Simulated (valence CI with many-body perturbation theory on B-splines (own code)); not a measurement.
Results of a calculation; reference values are marked as such.
Sensitivity of CI+MBPT for At63+

Method: configuration interaction combined with many-body perturbation theory (CI+MBPT): four valence electrons over a frozen Dirac-Fock core [Ar], a basis of 6 s, 6 p, 5 d, 5 f, 1 g functions for each j, with the one-electron correlation potential Σ1 (screened to all orders), the two-electron term Σ2, the three-electron term Σ3, Breit, model QED; selected single and double excitations, second order for the rest, scaled by the run's own slope (own B-spline code, finite nucleus).

The last digits are not significant, and no measured levels were compared; by estimate large intervals hold to a few tenths of a per cent, small ones and those within an open d or f shell to about a per cent. The list stops below the first excitations out of the core. Only levels of the ground parity were solved; by the run's estimate the other parity begins above the list, which can be wrong where configurations are misplaced.

The reference run has the lowest level (3d3/2^4) J=0 and an ionisation energy of 7068.75 eV. Its largest variational space holds 7810 state functions.

Levels are named by their leading jj configuration (3d3/2^4 stands for four electrons in 3d with j = 3/2), which in mixed levels can hold well under half, so a name can repeat and another be missing. Letters in brackets count levels of one name in rising energy.

Changed runs:
A. correlating orbitals by l 3 3 3 3 1 → 4 1 2 3 0
B. Breit term on → off; QED terms on → off
C. box radius (bohr) 1.7908 → 3.59
D. correlating orbitals by l 3 3 3 3 1 → 2 2 1 1 0; natural orbitals for correlation on → off (bad on purpose)

Excitation energies of the reference run in cm⁻¹, and shifts in cm⁻¹:

```tsv
Level	Reference	A	B	C	D
(3d3/2^3 3d5/2) J=1	1046920	-172	+21473	+0.1	-1370
(3d3/2^3 3d5/2) J=4	1155210	+304	+43144	+0.1	-699
(3d3/2^3 3d5/2) J=2	1199220	+475	+30934	+0.1	-126
(3d3/2^3 3d5/2) J=3	1228520	+521	+32318	+0.1	-28
(3d3/2^2 3d5/2^2) J=2	2172680	+1.7	+44472	+0.1	-1714
(3d3/2^2 3d5/2^2) J=0	2177050	-263	+39298	+0.1	-1804
(3d3/2^2 3d5/2^2) J=4 [a]	2199960	+75	+60687	+0.1	-1891
(3d3/2^2 3d5/2^2) J=3 [a]	2222600	+140	+52210	+0.1	-1677
(3d3/2^2 3d5/2^2) J=5	2248520	+365	+71465	+0.1	-1640
(3d3/2^2 3d5/2^2) J=6	2272160	+560		+0.1	-1565
(3d3/2^2 3d5/2^2) J=1	2313110	+517		+0.1	-648
(3d3/2^2 3d5/2^2) J=3 [b]	2330480	+681		+0.1	-539
Ionisation energy (eV)	7068.75	-0.049	+7.95	-0.00032	-0.53
```

A blank means that the level has no clear partner in that run.

Cost: 5 timed runs behind this took 13 to 18 s of wall time each (median 17 s), on one thread of Arm Neoverse V1. The hosts were shared with other jobs.
